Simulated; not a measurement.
Reaction (redistribution): `[OH][GaH][Br]` + `OCBO[SiH3]` → `[OH][Ga]([Br])[O][SiH3]` + `BCO`

Gas-phase electronic energies from the program, PBE0-D4/def2-TZVP geometries. CCSD(T)/CBS adds triple-zeta CCSD(T) − MP2 to the extrapolated MP2 energy (def2 sets, frozen cores). DFT in def2-TZVPP. B3LYP here is the variant with VWN-RPA as its local correlation; programs differ in this. For Br, Ga outer-core shells are correlated without core-valence functions, which leaves a few kJ/mol of doubt a bond. Scalar relativity is left out up to krypton. One conformer a species, not always the lowest. Close contacts that the SMILES don't draw, and that count in the energies: O···B 1.68 Å in `BCO`.

| level | ΔE (eV) |
| --- | --- |
| PBE | 0.83 |
| r2SCAN | 0.80 |
| B3LYP | 0.94 |
| CCSD/CBS(def2) | 0.85 |

**Question.** What does CCSD(T)/CBS give? (Best estimate.)

**Answer.** The calculation gave: +0.79 eV. The listed levels differ from it by 0.04, 0.01, 0.15, 0.06 eV.

Largest T1 diagnostic among the species: 0.012.

The D4 term adds −0.05 eV with B3LYP and −0.03 eV with PBE0; it sums over pairs of atoms, weighted by their polarisabilities, and B3LYP, whose exchange is more repulsive, gets the larger term. From PBE to PBE0 (25 % exact exchange), in def2-TZVPP and without D4, ΔE moves by +0.03 eV. In def2-TZVPP, CCSD(T) changes the Hartree–Fock value by −0.37 eV (the triples alone add −0.06 eV) and MP2 changes it by −0.44 eV.

CCSD(T)/CBS has its own doubt, a few kJ/mol and more with outer-core shells, so smaller differences from it don't rank the levels.

Wall-clock times of runs on species here (5 to 12 atoms): PBE0-D4/def2-TZVPP single point (4 runs), 1.6 to 8.5 s each on 2 to 4 threads; PBE0-D4/def2-TZVP vibrational analysis (3 runs), 49 s to 2 min each on 2 threads, plus one NVIDIA H100 GPU for one of the runs. They ran on various AMD EPYC and Arm Neoverse processors (where recorded). Some hosts and some GPUs were shared, so the times are rough. The program was a development build.
